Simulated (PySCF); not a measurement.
How methods differ on the ionisation energy of Ds⁶⁷⁺

Ds⁶⁷⁺ [Kr] 4d7 [4d3/2^4 4d5/2^3, M_J = 9/2] → Ds⁶⁸⁺ [Kr] 4d6 [4d3/2^4 4d5/2^2, M_J = 4], as a difference of total energies. All numbers are calculated (PySCF 2.14, the two-component X2C-1e Hamiltonian, in an uncontracted even-tempered set (15 s from 13 bohr⁻², ratio 2.8; 14 p from 17 bohr⁻², ratio 2.8; 9 d from 17 bohr⁻², ratio 2.8; 3 f from 68 bohr⁻², ratio 3)). Correlated levels: [Ar] 3d10 frozen; the 86 highest virtual spinors dropped. "Screened" scales the spin-orbit matrix elements by Boettger's factors to mimic the two-electron term; Breit and QED terms are absent.

```tsv
method	ionisation energy (eV)
GHF (spin-free)	4922.6
GMP2 (spin-free)	4922.9
GHF (screened spin-orbit)	4867.2
GMP2 (screened spin-orbit)	4867.0
```

Breit and QED terms and the two-electron picture change are absent.

The spin-free rows relax to the high-spin LS determinant and lack the spin-orbit shift.

The labels give the starting determinants; with spin-orbit coupling the two ends relaxed to ⟨J²⟩ = 24.75, ⟨L²⟩ = 17.22, ⟨S²⟩ = 2.85 and ⟨J²⟩ = 20.00, ⟨L²⟩ = 14.50, ⟨S²⟩ = 3.08.

For comparison: 4870 ± 40 eV (theoretical estimate listed by NIST; NIST Atomic Spectra Database, ionization energies).
